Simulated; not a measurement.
Program: an electronic-structure code.

Input file:

```yaml
crystal:
  periodic: [false, false, false]
  atoms:
    - { symbol: C, position_ang: [-1.302509, -0.469647, 1.420015] }
    - { symbol: Si, position_ang: [0.382704, -0.566118, 0.578745] }
    - { symbol: Cl, position_ang: [1.60155, 1.098765, 1.406951] }
    - { symbol: Si, position_ang: [0.483977, 0.054612, -1.696994] }
    - { symbol: O, position_ang: [0.707184, 1.771524, -1.68636] }
    - { symbol: H, position_ang: [-1.192844, -0.558191, 2.515298] }
    - { symbol: H, position_ang: [-1.794629, 0.49134, 1.188653] }
    - { symbol: H, position_ang: [-1.949511, -1.293069, 1.061557] }
    - { symbol: H, position_ang: [1.129159, -1.830027, 0.96156] }
    - { symbol: H, position_ang: [1.622288, -0.7006, -2.36666] }
    - { symbol: H, position_ang: [-0.812111, -0.209666, -2.430857] }
    - { symbol: H, position_ang: [1.20184, 2.155879, -0.917808] }
magnetization:
  spin_polarized: true
  initial_magnetization: 1
basis:
  gaussian: { orbitals: "6-31G" }
hamiltonian:
  xc: lda
neb:
  order_check: false
  images: 7
  f_tol: 0.03
  max_iterations: 3
  final_atoms:
    - { symbol: C, position_ang: [-1.41824977, -0.5690148, 1.51691526] }
    - { symbol: Si, position_ang: [0.16005444, -0.60524446, 0.47106198] }
    - { symbol: Cl, position_ang: [1.22758236, 1.39112651, 0.9477927] }
    - { symbol: Si, position_ang: [0.00803838, -0.52381504, -1.95638619] }
    - { symbol: O, position_ang: [1.45503579, 0.79737753, -1.88035258] }
    - { symbol: H, position_ang: [-1.18112518, -0.41982907, 2.58473524] }
    - { symbol: H, position_ang: [-2.07975873, 0.24463212, 1.17302359] }
    - { symbol: H, position_ang: [-1.95680999, -1.53024681, 1.40945288] }
    - { symbol: H, position_ang: [1.15287215, -1.56454814, 1.11687875] }
    - { symbol: H, position_ang: [2.17927164, 0.79911712, -2.53762706] }
    - { symbol: H, position_ang: [-1.06950591, 0.61073608, -1.8002046] }
    - { symbol: H, position_ang: [1.59969281, 1.31451096, -1.01118996] }
  initial_path:
    images:
      - { positions_ang: [[-1.302509, -0.469647, 1.420015], [0.382704, -0.566118, 0.578745], [1.60155, 1.098765, 1.406951], [0.483977, 0.054612, -1.696994], [0.707184, 1.771524, -1.68636], [-1.192844, -0.558191, 2.515298], [-1.794629, 0.49134, 1.188653], [-1.949511, -1.293069, 1.061557], [1.129159, -1.830027, 0.96156], [1.622288, -0.7006, -2.36666], [-0.812111, -0.209666, -2.430857], [1.20184, 2.155879, -0.917808]] }
      - { positions_ang: [[-1.27525475, -0.4492316, 1.40713776], [0.41024277, -0.58173835, 0.6321728], [1.63074918, 0.96801311, 1.52426355], [0.55426491, 0.017424, -1.63705311], [0.62574772, 1.70193771, -1.70535502], [-1.23363642, -0.55746914, 2.48915875], [-1.72694398, 0.54280734, 1.19233147], [-1.93793852, -1.21125851, 0.99540153], [1.07420529, -1.87532124, 0.99536975], [1.44916695, -0.37170233, -2.39946142], [-0.67630561, -0.3875879, -2.38248978], [1.18280045, 2.14892891, -1.07737629]] }
      - { positions_ang: [[-1.24800051, -0.4288162, 1.39426053], [0.43778154, -0.5973587, 0.6856006], [1.65994836, 0.83726123, 1.64157611], [0.62455282, -0.01976399, -1.57711222], [0.54431143, 1.63235142, -1.72435004], [-1.27442884, -0.55674728, 2.4630195], [-1.65925895, 0.59427467, 1.19600993], [-1.92636604, -1.12944802, 0.92924607], [1.01925159, -1.92061547, 1.0291795], [1.2760459, -0.04280467, -2.43226284], [-0.54050022, -0.56550981, -2.33412255], [1.16376091, 2.14197882, -1.23694457]] }
      - { positions_ang: [[-1.22074626, -0.4084008, 1.38138329], [0.46532031, -0.61297905, 0.73902839], [1.68914754, 0.70650934, 1.75888866], [0.69484073, -0.05695199, -1.51717133], [0.46287515, 1.56276513, -1.74334506], [-1.31522126, -0.55602542, 2.43688025], [-1.59157393, 0.64574201, 1.1996884], [-1.91479356, -1.04763753, 0.8630906], [0.96429788, -1.96590971, 1.06298925], [1.10292485, 0.286093, -2.46506426], [-0.40469482, -0.74343171, -2.28575533], [1.14472136, 2.13502874, -1.39651286]] }
      - { positions_ang: [[-1.19349201, -0.3879854, 1.36850605], [0.49285909, -0.62859941, 0.79245619], [1.71834672, 0.57575745, 1.87620121], [0.76512864, -0.09413998, -1.45723044], [0.38143887, 1.49317884, -1.76234009], [-1.35601368, -0.55530357, 2.410741], [-1.52388891, 0.69720935, 1.20336686], [-1.90322107, -0.96582704, 0.79693513], [0.90934418, -2.01120394, 1.096799], [0.9298038, 0.61499066, -2.49786568], [-0.26888943, -0.92135362, -2.2373881], [1.12568182, 2.12807865, -1.55608115]] }
      - { positions_ang: [[-1.24968145, -0.43324275, 1.40560835], [0.40965792, -0.62276067, 0.71210764], [1.59565563, 0.77959972, 1.64409908], [0.57585607, -0.20155875, -1.58201938], [0.6498381, 1.31922851, -1.79184321], [-1.31229155, -0.52143494, 2.45423956], [-1.66285636, 0.58406504, 1.19578105], [-1.9166183, -1.10693198, 0.95006457], [0.97022617, -1.89953999, 1.10181894], [1.24217076, 0.66102228, -2.50780602], [-0.46904355, -0.53833119, -2.12809223], [1.24418457, 1.92468673, -1.41985835]] }
      - { positions_ang: [[-1.30587089, -0.4785001, 1.44271066], [0.32645676, -0.61692193, 0.63175909], [1.47296454, 0.98344198, 1.41199695], [0.38658351, -0.30897751, -1.70680832], [0.91823733, 1.14527818, -1.82134633], [-1.26856943, -0.48756632, 2.49773812], [-1.80182382, 0.47092073, 1.18819523], [-1.93001553, -1.24803692, 1.10319401], [1.03110816, -1.78787604, 1.10683888], [1.55453772, 0.70705389, -2.51774637], [-0.66919767, -0.15530877, -2.01879635], [1.36268732, 1.72129481, -1.28363555]] }
      - { positions_ang: [[-1.36206033, -0.52375745, 1.47981296], [0.2432556, -0.61108319, 0.55141053], [1.35027345, 1.18728424, 1.17989483], [0.19731094, -0.41639628, -1.83159726], [1.18663656, 0.97132786, -1.85084946], [-1.22484731, -0.4536977, 2.54123668], [-1.94079127, 0.35777643, 1.18060941], [-1.94341276, -1.38914187, 1.25632345], [1.09199016, -1.67621209, 1.11185881], [1.86690468, 0.7530855, -2.52768671], [-0.86935179, 0.22771366, -1.90950047], [1.48119007, 1.51790288, -1.14741275]] }
      - { positions_ang: [[-1.41824977, -0.5690148, 1.51691526], [0.16005444, -0.60524446, 0.47106198], [1.22758236, 1.39112651, 0.9477927], [0.00803838, -0.52381504, -1.95638619], [1.45503579, 0.79737753, -1.88035258], [-1.18112518, -0.41982907, 2.58473524], [-2.07975873, 0.24463212, 1.17302359], [-1.95680999, -1.53024681, 1.40945288], [1.15287215, -1.56454814, 1.11687875], [2.17927164, 0.79911712, -2.53762706], [-1.06950591, 0.61073608, -1.8002046], [1.59969281, 1.31451096, -1.01118996]] }
```

Launched with:

```bash
$ dft run input.yaml --threads 1 --pin off --max-ram 2048MiB --backend cpu --events-out ev --progress --plain --runs-dir out
```

Q: Does this input run?

A: The input was rejected before any iteration.

```
Error: a molecule whose nuclei and cores have a total charge of 66 cannot have a net charge of 0 together with 1 unpaired electrons
```

Run time: the LDA/6-31G path search behind this (12 atoms in its input) lasted 0.12 s of wall time on one thread of Intel Xeon at 2.5 GHz (Skylake/Cascade Lake). The host was shared, and the program was a development build.
